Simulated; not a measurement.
Q: All-electron atom: Db in [Rn] 5f14 6d3 7s2. All-electron calculation, non-relativistic Kohn-Sham, LDA (Slater exchange, Perdew-Wang correlation), spin-unpolarised, spherical densities, point nucleus; relativity is left out, which matters for an element this heavy. Program: a radial shooting solver on a logarithmic mesh with Libxc functionals. Some entries of the table are withheld. Estimate them.

| orbital | occ. | eigenvalue (hartree) | <1/r> (bohr^-1) |
|---|---|---|---|
| 1s | 2 | -4855.253 | 104.4 |
| 2s | 2 | -864.9965 | 24.90 |
| 2p | 6 | -840.8003 | 24.96 |
| 3s | 2 | -227.5620 | 9.920 |
| 3p | 6 | -215.3268 | 9.896 |
| 3d | 10 | -192.3842 | 9.865 |
| 4s | 2 | -61.40477 | 4.611 |
| 4p | 6 | -55.48496 | 4.545 |
| 4d | 10 | -44.35301 | 4.415 |
| 4f | 14 | -28.70723 | 4.224 |
| 5s | 2 | -13.81837 | 2.233 |
| 5p | 6 | -11.32726 | (1) |
| 5d | 10 | -6.84990 | 1.956 |
| 6s | 2 | -1.94133 | 0.9463 |
| 5f | 14 | (2) | 1.540 |
| 6p | 6 | -1.21905 | (3) |
| 6d | 3 | -0.20384 | 0.5630 |
| 7s | 2 | -0.16033 | 0.3170 |
| 7p | 0 | -0.05824 | 0.2376 |

A: 
(1) 5p <1/r> (bohr^-1): 2.147
(2) 5f eigenvalue (hartree): -1.36189
(3) 6p <1/r> (bohr^-1): 0.8436

The calculation behind this took 0.18 s of wall time on one thread (processor not recorded).
